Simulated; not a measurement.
The mean radii <r> (bohr) of the occupied orbitals of an atom or ion are listed with their occupations. Calculated with a radial shooting solver on a logarithmic mesh with Libxc functionals: scalar-relativistic Kohn-Sham, r2SCAN, spin-polarised, spherical densities, finite nucleus; meta-GGA in the generalised Kohn-Sham scheme; Fermi nuclear charge, rms radius of each element as measured or else 0.836 A^(1/3) + 0.57 fm.

| orbital | occ. | <r> |
|---|---|---|
| 1s up | 1 | 0.01410 |
| 1s down | 1 | 0.01410 |
| 2s up | 1 | 0.05922 |
| 2s down | 1 | 0.05922 |
| 2p up | 3 | 0.05487 |
| 2p down | 3 | 0.05487 |
| 3s up | 1 | 0.1526 |
| 3s down | 1 | 0.1526 |
| 3p up | 3 | 0.1564 |
| 3p down | 3 | 0.1564 |
| 3d up | 5 | 0.1423 |
| 3d down | 5 | 0.1423 |
| 4s up | 1 | 0.3317 |
| 4s down | 1 | 0.3317 |
| 4p up | 3 | 0.3561 |
| 4p down | 3 | 0.3560 |
| 4d up | 5 | 0.3704 |
| 4d down | 5 | 0.3704 |
| 4f up | 7 | 0.3703 |
| 4f down | 7 | 0.3702 |
| 5s up | 1 | 0.6988 |
| 5s down | 1 | 0.6990 |
| 5p up | 3 | 0.7846 |
| 5p down | 3 | 0.7846 |
| 5d up | 5 | 0.9261 |
| 5d down | 5 | 0.9244 |
| 6s up | 1 | 1.508 |
| 6s down | 1 | 1.505 |
| 6p up | 3 | 1.764 |
| 6p down | 2 | 1.766 |

Name the element and its charge. Open shells, if any, are filled with parallel spins first.

Answer. Z = 90, thorium, charge +5: Th5+ in [Hg] 6p5. The 1s radius gives Z: for a bare nucleus <r> = (2 gamma + 1)/(2Z) with gamma = sqrt(1 - (Z/c)^2), 0.01393 bohr for Z = 90, and screening makes it slightly larger (0.01410 here). The occupations add up to 85, and the charge is Z minus that.

The run behind this took 0.26 s on one thread (processor not recorded).
